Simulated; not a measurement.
Reactions of `NC(=S)[O][AlH2]`.

Computed with an electronic-structure code on PBE0-D4/def2-TZVP structures; ΔE is electronic, products minus reactants. CCSD(T)/CBS is the MP2 limit (def2-TZVPP, def2-QZVPP) plus CCSD(T) − MP2 in def2-TZVPP, frozen cores. This one scheme is used for every species. Each species was taken in one conformer, which may not be the lowest.

(1) Order these by ΔE at CCSD(T)/CBS, lowest first. (An estimate is asked.)
A. `NC(=S)[O][AlH2]` + `CC[SiH3]` → `CC[SiH2][AlH2]` + `NC(O)=S`
B. `NC(=S)[O][AlH2]` + `N=C[SiH3]` → `[AlH2]/[N]=C\[SiH3]` + `NC(O)=S`
C. `NC(=S)[O][AlH2]` + `CC(C)(C)O` → `CC(C)(C)[O][AlH2]` + `NC(O)=S`
D. `NC(=S)[O][AlH2]` + CH₄ → `CC(N)=S` + `[OH][AlH2]`
E. `NC(=S)[O][AlH2]` + `NB(O)F` → `OB(F)[NH][AlH2]` + `NC(O)=S`

Largest T1 diagnostic: 0.017, for `NC(=S)[O][AlH2]`.

## Answers

(1) C (-28.3 kJ/mol), D (-13.3 kJ/mol), E (+5.3 kJ/mol), B (+27.8 kJ/mol), A (+111.8 kJ/mol).

Wall-clock times of runs on species here: PBE0-D4/def2-TZVP vibrational analysis (9 runs), 1.7 s to 2.8 min each. They ran on 2 threads of Arm Neoverse V1 or Arm Neoverse V2 (where recorded). Some shared hosts; development build.
